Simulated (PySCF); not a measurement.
Order these species by their calculated properties.

All species are isolated and taken at one optimised geometry, non-relativistic unless stated; the electronic structure was computed with PySCF and density fitting.

The conformers computed, where there is a choice (atom-mapped SMILES and torsion angles):
- `[CH3:1][PH+:2]([CH3:3])[CH2:4][CH2:5][CH2:6][OH:7]`: C1–P2–C4–C5 -44°, P2–C4–C5–C6 -60°, C4–C5–C6–O7 48°, H–O7–C6–C5 175°
- `[CH2:1]=[CH:2][N:3]([SiH3:4])[C@@H:5]([CH3:6])[CH:7]([F:8])[F:9]`: C1–C2–N3–Si4 4°, C2–N3–C5–C6 -59°, N3–C5–C7–F8 178°
- `[CH2:1]=[CH:2][Si@@H:3]([SH:4])[O:5][CH:6]1[CH2:7][CH2:8]1`: C1–C2–Si3–S4 86°, C2–Si3–O5–C6 -164°, Si3–O5–C6–C7 -161°, H–S4–Si3–C2 -54°
- `[OH:1][CH2:2][C@@H:3]1[CH2:4][C@:5]12[CH2:6][C@H:7]2[S:8][SiH3:9]`: O1–C2–C3–C4 -86°, C6–C7–S8–Si9 160°, H–O1–C2–C3 56°
- `[CH3:1][C:2]#[C:3][C@:4]1([N:5]2[CH2:6][CH2:7]2)[CH2:8][CH2:9][SiH2:10]1`: C3–C4–N5–C6 -42°

The conformers of `CP(C)(=O)C1=CCCC1` and `C/C=C/[Si@@H]1OCCS1` aren't listed.

Task: Rank by smallest rotational constant, highest first (GFN2-xTB).
A. `C=CN([SiH3])[C@@H](C)C(F)F` (C5H11F2NSi)
B. `C=C[Si@@H](S)OC1CC1` (C5H10OSSi)
C. `C#C[C+](C)C` ([C5H7]+)
D. `FP` (FH2P)
E. `C[PH+](C)CCCO` ([C5H14OP]+)
F. `C1=CCC[CH+]1` ([C5H7]+)

Result: D (14.678 GHz), F (4.184 GHz), C (2.823 GHz), E (1.285 GHz), A (0.837 GHz), B (0.661 GHz).

Task: By how much do the two ends of that ranking differ?

Result: By 14.017 GHz, between `FP` (fluorophosphane) and `C=C[Si@@H](S)OC1CC1`.

Task: Rank by lowest triplet excitation (Tamm–Dancoff), lowest first (TDA CAM-B3LYP/def2-SVPD at GFN2-xTB geometries).
A. `Clc1cccnc1` (C5H4ClN)
B. `FP` (FH2P)
C. `[SiH3]O[SiH3]` (H6OSi2)
D. `P1PPP1` (P4H4)
E. `C1=CCC[CH+]1` ([C5H7]+)

Result: E (3.07 eV), D (3.61 eV), A (4.15 eV), B (4.37 eV), C (6.86 eV).

Task: Rank by HOMO energy, highest first (PBE0/pcSseg-1 at GFN2-xTB geometries).
A. `CC#C[C@]1(N2CC2)CC[SiH2]1`
B. `C=CN([SiH3])[C@@H](C)C(F)F`
C. `CP(C)(=O)C1=CCCC1`
D. `C[PH+](C)CCCO`
E. `C=C[Si@@H](S)OC1CC1`
F. `OC[C@@H]1C[C@]12C[C@H]2S[SiH3]`

Result: B (-6.22 eV), A (-6.48 eV), F (-6.78 eV), E (-7.18 eV), C (-7.31 eV), D (-12.44 eV).

Task: Rank by HOMO–LUMO gap, lowest first (PBE0/pcSseg-1 at GFN2-xTB geometries).
A. `OC[C@@H]1C[C@]12C[C@H]2S[SiH3]`
B. `C/C=C/[Si@@H]1OCCS1`
C. `C=CN([SiH3])[C@@H](C)C(F)F`
D. `CP(C)(=O)C1=CCCC1`
E. `C(O)CC[PH+](C)C`

Result: B (6.36 eV), C (6.77 eV), A (7.00 eV), D (7.17 eV), E (9.07 eV).

Task: By how much do the two ends of that ranking differ?

Result: By 2.71 eV, between `C[PH+](C)CCCO` and `C/C=C/[Si@@H]1OCCS1`.

Task: Rank by static isotropic polarisability, highest first (CAM-B3LYP/def2-SVPD at GFN2-xTB geometries).
A. `PF` (FH2P)
B. `Clc1cccnc1` (C5H4ClN)
C. `C1=CCC[CH+]1` ([C5H7]+)
D. `[SiH3]O[SiH3]` (H6OSi2)
E. `P1PPP1` (P4H4)

Result: E (98.5 au), B (75.4 au), D (55.6 au), C (50.2 au), A (27.5 au).

Task: Rank by lowest singlet excitation, highest first (TDDFT CAM-B3LYP/def2-SVPD at GFN2-xTB geometries).
A. `FP` (FH2P)
B. `C1=CCC[CH+]1` ([C5H7]+)
C. `[SiH3]O[SiH3]` (H6OSi2)
D. `P1PPP1` (P4H4)
E. `Clc1cccnc1` (C5H4ClN)

Result: C (7.20 eV), A (5.59 eV), B (5.29 eV), E (5.04 eV), D (4.17 eV).

Wall-clock times: TDDFT B3LYP/def2-SVPD (12 atoms), 13 s; TDDFT CAM-B3LYP/def2-SVPD (5 runs, 4 to 12 atoms), 2.1 to 18 s each; PBE0/pcSseg-1 NMR shielding (7 runs, 18 to 23 atoms), 46 s to 2.4 min each. They ran on one thread of various Arm Neoverse and Intel Xeon processors (where recorded). Each time covers all that its run computed. Some hosts were shared with other jobs, which can slow a run.
